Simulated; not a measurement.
Results of a calculation; reference values are marked as such.
Species: neutral ruthenium. Configuration: [Ar] 3d10 4s2 4p5 4d8 5s1 (not the ground configuration).

Level of theory: Dirac Kohn-Sham, BLYP, spin-unpolarised, spherical densities, finite nucleus; open shells fill j = l - 1/2 first; Fermi nuclear charge, rms radius 4.4809 fm (a radial shooting solver on a logarithmic mesh with Libxc functionals).

Energy parts (eV):
| part | energy |
|---|---|
| total | -123282.427 |
| kinetic | 128293.359 |
| electron-nucleus | -298151.345 |
| Hartree | 50223.838 |
| exchange-correlation | -3648.280 |

Orbitals (lengths in bohr, moments of r in powers of bohr; r(90%) holds 90 % of the orbital's charge):
| orbital | occ. | eigenvalue (eV) | r(90%) | <1/r> | small-component weight |
|---|---|---|---|---|---|
| 1s1/2 | 2 | -21932.73 | 0.0599 | 45.88 | 2.58e-02 |
| 2s1/2 | 2 | -3154.741 | 0.225 | 10.49 | 5.34e-03 |
| 2p1/2 | 2 | -2915.730 | 0.202 | 10.47 | 5.36e-03 |
| 2p3/2 | 4 | -2784.703 | 0.209 | 9.922 | 5.16e-03 |
| 3s1/2 | 2 | -557.1527 | 0.594 | 3.624 | 1.46e-03 |
| 3p1/2 | 2 | -464.3883 | 0.598 | 3.527 | 1.40e-03 |
| 3p3/2 | 4 | -442.1572 | 0.613 | 3.393 | 1.35e-03 |
| 3d3/2 | 4 | -277.7817 | 0.608 | 3.216 | 1.24e-03 |
| 3d5/2 | 6 | -273.4495 | 0.613 | 3.182 | 1.22e-03 |
| 4s1/2 | 2 | -77.5750 | 1.48 | 1.359 | 3.52e-04 |
| 4p1/2 | 2 | -49.8156 | 1.63 | 1.237 | 3.01e-04 |
| 4p3/2 | 3 | -46.3616 | 1.68 | 1.196 | 2.87e-04 |
| 4d3/2 | 4 | -5.9443 | 2.69 | 0.8365 | 1.52e-04 |
| 4d5/2 | 4 | -5.6036 | 2.74 | 0.8238 | 1.48e-04 |
| 5s1/2 | 1 | -4.2765 | 5.12 | 0.3826 | 3.32e-05 |

The highest occupied level is 5s1/2 at -4.276 eV. The density falls to 0.001 e/bohr^3 at r = 4.48 bohr. Summed over all electrons, <r^2> = 53.48 bohr^2, which gives a Langevin (diamagnetic) susceptibility term of -42.4 x 10^-6 cm^3/mol. The electron density at the nucleus is 1.101e+05 e/bohr^3.

Timing: the run behind this took 0.17 s on one thread (processor not recorded).
